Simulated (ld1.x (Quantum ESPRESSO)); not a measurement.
## PBE TM dataset for Bi (Z = 83), scalar-relativistic all-electron reference.

Input for ld1.x (Quantum ESPRESSO) 7.5:

```
&input
   title='Bi', zed=83., rel=1, dft='PBE', iswitch=3,
   config='[Xe] 4f14 5d10 6s1 6p4',
   nld=4, rlderiv=2.50, eminld=-13.0, emaxld=5.0, deld=0.04
 /
 &inputp
   pseudotype=2, tm=.true., lloc=0,
   nlcc=.true., rcore=0.40,
   file_pseudopw='Bi.UPF', file_wfcaegen='ae.wfc', file_wfcncgen='nc.wfc', file_beta='beta', file_chi='chi'
 /
4
6P  2  1   4.00   0.00  2.30  2.30  0.0
5D  3  2  10.00   0.00  0.40  0.40  0.0
4F  4  3  14.00   0.00  0.55  0.55  0.0
6S  1  0   1.00   0.00  2.00  2.00  0.0
 &test
   configts(1)='4f14 5d10 6s1 6p4'
 /
```

Command:

```bash
ld1.x < Bi.in > Bi.out
```

Resulting log (shortened: banner, matrices, multipoles, cross overlaps and the repeated all-electron block are left out):

```
[... start of the log left out ...]
     Message from routine run_pseudo:
     Warning: convergence not achieved
     Computing logarithmic derivative in   2.49036
     Computing the partial wave expansion
       no projector for channel:   0
     R is outside the sphere for l=    1 j= 0.00
     R is outside the sphere for l=    2 j= 0.00
     R is outside the sphere for l=    3 j= 0.00

     ---------------------- Testing the pseudopotential ----------------------

     Bi
     scalar relativistic calculation

     atomic number is 83.00   valence charge is 29.00
     dft =PBE   lsd =0 sic =0 latt =0  beta=0.20 tr2=1.0E-14
     mesh =1283 r(mesh) = 100.09897 xmin = -7.00 dx = 0.01250

     n l     nl             e AE (Ry)        e PS (Ry)    De AE-PS (Ry)
     4 3     4F   1(14.00)      -11.34526       -3.40358       -7.94168  !
     3 2     5D   1(10.00)       -2.10951       -2.10951        0.00000
     1 0     6S   1( 1.00)       -1.13925       -0.00000       -1.13925  !
     2 1     6P   1( 4.00)       -0.38533       -0.03468       -0.35065  !

     eps = 3.3E-01  iter =201

     Etot =  -43060.810449 Ry,  -21530.405225 Ha, -585872.172598 eV
     Etotps =  -198.482088 Ry,     -99.241044 Ha,   -2700.486384 eV

     Ekin =     -18.766446 Ry,      -9.383223 Ha,    -255.330503 eV
     Encl =     -48.813976 Ry,     -24.406988 Ha,    -664.147984 eV
     Ehrt =       2.319509 Ry,       1.159754 Ha,      31.558524 eV
     Ecxc =    -133.221175 Ry,     -66.610587 Ha,   -1812.566420 eV
     (Ecc =    -127.390441 Ry,     -63.695221 Ha,   -1733.235250 eV)

     ---------------------- End of pseudopotential test ----------------------
```

The run took about 2.6 s on one core of a shared server CPU.
